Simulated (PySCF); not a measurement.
Al(Cl)(Me)(SiH3) (CH₆AlClSi), SMILES [SiH3][Al]([Cl])[CH3]. Atoms are numbered in the order given.

```xyz
10

Al    -0.0317    -0.2175     0.3733
Cl     1.8301    -0.6062    -0.5705
C     -0.3967    -1.0653     2.0854
H      0.3788    -1.7906     2.3783
H     -1.3700    -1.5864     2.0758
H     -0.4651    -0.3057     2.8850
Si    -1.5230     1.3050    -0.8336
H     -2.8132     1.5362    -0.1075
H     -1.8567     0.7611    -2.1898
H     -0.8723     2.6394    -1.0395
```
Charge 0, spin multiplicity 1.

Geometry optimised at r2SCAN-D4/def2-SVP.

Two levels are set side by side: PBE/pcSseg-1 (PySCF) and PBE0/pcSseg-1 (PySCF). GIAO shifts against HCl (³⁵Cl), TMS (²⁹Si), TMS (¹H), TMS (¹³C) at the same level; non-relativistic, no solvent, atoms listed together averaged. Without spin–orbit terms, shifts of atoms bonded to Cl or Br come out too high at both levels. Differences are taken from unrounded values.

```csv
quantity,PBE0,PBE,PBE minus PBE0
δ(³⁵Cl) of Cl2 (ppm),124.3,164.2,39.9
δ(¹³C) of C3 (ppm),2.1,3.2,1.1
δ(²⁹Si) of Si7 (ppm),-130.8,-137.3,-6.6
```

Rough cost on one machine, each run with all the roots and properties that it gave: PBE0 against PBE within a factor of 2.
